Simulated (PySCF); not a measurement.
**[Sm(Cp)H2]− at several levels of theory**

Computed with PySCF 2.14.0 (density fitting, no spin-orbit coupling) at the geometry relaxed with PBE0:

```xyz
13
[Sm(Cp)H2]− (singlet in the valence; each metal's 4f electrons, 6 of them, lie in its core potential, out of spins and levels)
Sm   -0.0001    0.0005   -0.9258
C     1.1638    0.3105    1.7775
C     0.0630    1.2007    1.7745
C    -1.1251    0.4302    1.7785
C    -0.7585   -0.9351    1.7790
C     0.6564   -1.0091    1.7780
H     2.2188    0.5905    1.7779
H     0.1207    2.2917    1.7982
H    -2.1454    0.8183    1.7816
H    -1.4489   -1.7814    1.7953
H     1.2542   -1.9232    1.7960
H     1.9770    0.0034   -2.1644
H    -1.9757    0.0030   -2.1672
```

```json
{"level": "PBE0", "basis": "Sm lcecp-0-SVP with ECP52, C def2-SVP, H def2-SVP", "state": "singlet", "HOMO (eV)": "–", "gap (eV)": "–", "charge on Sm1 (e)": "0.16", "population of f-type functions on Sm1 (polarisation alone where 4f lies in the core)": "0.01", "dipole about the centre of mass (D)": "4.18", "largest force component (eV/Å)": "0.01"}
{"level": "revPBE", "basis": "the same", "state": "singlet", "HOMO (eV)": "–", "gap (eV)": "–", "charge on Sm1 (e)": "0.05", "population of f-type functions on Sm1 (polarisation alone where 4f lies in the core)": "0.01", "dipole about the centre of mass (D)": "4.21", "largest force component (eV/Å)": "0.48"}
{"level": "PBE0", "basis": "Sm lcecp-0-TZVP with ECP52, C def2-TZVP, H def2-TZVP", "state": "singlet", "HOMO (eV)": "–", "gap (eV)": "–", "charge on Sm1 (e)": "0.55", "population of f-type functions on Sm1 (polarisation alone where 4f lies in the core)": "0.02", "dipole about the centre of mass (D)": "4.04", "largest force component (eV/Å)": "0.33"}
```

In the lcecp rows the 4f levels are missing from HOMO and gap, and the state counts the valence alone.

Charges are Mulliken's, which hang on the basis. The relaxation used the grid (50, 194), these runs (75, 302) or, all-electron (x2c bases, spin-free X2C Hamiltonian), (99, 590).

(1) What does M06-L with Sm lcecp-0-SVP with ECP52, C def2-SVP, H def2-SVP give here?

A frequency check found unstable modes (1, the lowest at -42 cm⁻¹), so the relaxed geometry is probably a saddle point. An lcecp potential fixes the number of 4f electrons, so in runs with it no electron can move into or out of that shell.

Results:

(1) state singlet, charge on Sm1 (e) 0.28, population of f-type functions on Sm1 (polarisation alone where 4f lies in the core) 0.01, dipole about the centre of mass (D) 3.96, largest force component (eV/Å) 0.07. Time: 30 s on 4 threads of Intel(R) Xeon(R) Processor @ 2.50GHz (Skylake/Cascade Lake), with other jobs on the host, from an already converged density.
